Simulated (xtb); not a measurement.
CH, charge +1, singlet, from a rough starting geometry (a state made from the parent by changing its charge).

Here is a job for xtb.
```
$ xtb mol.xyz --gfn 2 --chrg 1 --opt vtight --json

# file mol.xyz
2

C      0.03065345     0.00554794     0.58847366
H     -0.02011248    -0.02711985    -0.54893688
```

### Question
What HOMO-LUMO gap does GFN2-xTB in xtb give?

### Answer
0.51 eV

### Question
Give the total energy at the end of the optimisation at the level GFN2-xTB.

### Answer
-1.6973 Eh
